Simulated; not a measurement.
Input:

Input:
```yaml
crystal:
  periodic: [false, false, false]
  atoms:
    - {symbol: C, position_ang: [-1.95592432, 0.20958359, -0.29790772]}
    - {symbol: C, position_ang: [-0.47915434, 0.13496888, -0.14101113]}
    - {symbol: C, position_ang: [0.24878833, -0.68423633, 0.66154350]}
    - {symbol: C, position_ang: [1.64506569, -0.47968699, 0.55306410]}
    - {symbol: C, position_ang: [1.96031331, 0.49476313, -0.33283535]}
    - {symbol: S, position_ang: [0.55846375, 1.18551441, -1.05543101]}
    - {symbol: H, position_ang: [-2.31930206, 1.20804765, -0.05585697]}
    - {symbol: H, position_ang: [-2.43605027, -0.50853845, 0.36263170]}
    - {symbol: H, position_ang: [-2.24574003, -0.00976688, -1.32538586]}
    - {symbol: H, position_ang: [-0.19423628, -1.41541833, 1.31454820]}
    - {symbol: H, position_ang: [2.37474302, -1.03698558, 1.11293599]}
    - {symbol: H, position_ang: [2.92778505, 0.85960869, -0.61466362]}
basis:
  gaussian:
    orbitals: def2-TZVP
hamiltonian:
  xc: b3lyp
  dispersion: d3bj
relax: {f_tol: 0.002, max_steps: 150}
```

Q: What final total energy does it print?

A: -592.45095 Eh (B3LYP-D3(BJ)/def2-TZVP). The basis has 228 functions.
